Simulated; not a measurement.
Reaction (formal loss of a carbene): `[CH3][AlH][NH][AlH2]` → `[CH2]` (triplet) + `[AlH2][NH][AlH2]`

Computed with an electronic-structure code on PBE0-D4/def2-TZVP structures; ΔE is electronic, products minus reactants. CCSD(T)/CBS is the MP2 limit (def2-TZVPP, def2-QZVPP) plus CCSD(T) − MP2 in def2-TZVPP, frozen cores. This one scheme is used for every species. DFT in def2-TZVPP. B3LYP here is the variant with VWN-RPA as its local correlation; programs differ in this. Triplets are unrestricted, without spin–orbit coupling. Each species was taken in one conformer, which may not be the lowest.

```json
{"level": "BLYP-D4", "ΔE (kJ/mol)": "473.2", "difference from CCSD(T)/CBS": "-7.6"}
{"level": "B97M-V", "ΔE (kJ/mol)": "475.4", "difference from CCSD(T)/CBS": "-5.4"}
{"level": "r2SCANh-D4", "ΔE (kJ/mol)": "459.7", "difference from CCSD(T)/CBS": "-21.1"}
{"level": "r2SCAN0-D4", "ΔE (kJ/mol)": "456.7", "difference from CCSD(T)/CBS": "-24.1"}
{"level": "BHLYP-D4", "ΔE (kJ/mol)": "460.6", "difference from CCSD(T)/CBS": "-20.2"}
{"level": "ωB97M-V", "ΔE (kJ/mol)": "484.3", "difference from CCSD(T)/CBS": "3.5"}
{"level": "B2PLYP", "ΔE (kJ/mol)": "471.2", "difference from CCSD(T)/CBS": "-9.6"}
{"level": "BLYP", "ΔE (kJ/mol)": "461.4", "difference from CCSD(T)/CBS": "-19.4"}
{"level": "B3LYP", "ΔE (kJ/mol)": "464.3", "difference from CCSD(T)/CBS": "-16.5"}
{"level": "BHLYP", "ΔE (kJ/mol)": "453.2", "difference from CCSD(T)/CBS": "-27.6"}
{"level": "CAM-B3LYP", "ΔE (kJ/mol)": "471.5", "difference from CCSD(T)/CBS": "-9.3"}
{"level": "RPA@PBE/def2-TZVPP", "ΔE (kJ/mol)": "456.9", "difference from CCSD(T)/CBS": "-23.9"}
{"level": "MP2/def2-SVP", "ΔE (kJ/mol)": "463.1", "difference from CCSD(T)/CBS": "-17.7"}
{"level": "CCSD/def2-SVP", "ΔE (kJ/mol)": "443.7", "difference from CCSD(T)/CBS": "-37.1"}
{"level": "CCSD(T)/def2-TZVPP", "ΔE (kJ/mol)": "468.2", "difference from CCSD(T)/CBS": "-12.6"}
{"level": "CCSD/CBS(def2)", "ΔE (kJ/mol)": "469.1", "difference from CCSD(T)/CBS": "-11.7"}
{"level": "CCSD(T)/CBS", "ΔE (kJ/mol)": "480.8", "difference from CCSD(T)/CBS": "0"}
```

Largest T1 diagnostic among the species: 0.012.

From r2SCAN to r2SCAN0 (25 % exact exchange), in def2-TZVPP and without D4, ΔE moves by −5.3 kJ/mol. Leaving LDA and LC-ωPBE aside and taking each functional with its dispersion term where it has one, the values, not all of them listed here, spread over 31.8 kJ/mol, from r2SCAN0-D4 to ωB97X-V. LDA lies +70.6 kJ/mol from PBE without D4. At CCSD(T), def2-SVP lies −29.2 kJ/mol from the extrapolated value and def2-TZVPP −12.6 kJ/mol.

CCSD(T)/CBS has its own doubt, a few kJ/mol and more with outer-core shells, so smaller differences from it don't rank the levels.

Wall-clock times of runs on species here (3 to 11 atoms): CCSD(T)/def2-SVP single point (3 runs), 0.46 to 4 s each; BHLYP-D4/def2-TZVPP single point (3 runs), 0.41 to 4.9 s each; r2SCANh-D4/def2-TZVPP single point (3 runs), 0.81 to 8.5 s each; CCSD(T)/def2-QZVPP single point, 5.5 s; PBE0-D4/def2-TZVP relaxation (3 runs), 2.4 to 70 s each; PBE0-D4/def2-TZVP vibrational analysis (3 runs), 1.9 s to 3.6 min each. They ran on 2 threads of various AMD EPYC, Arm Neoverse and Intel Xeon processors. The hosts were shared, so the times are rough. The program was a development build.
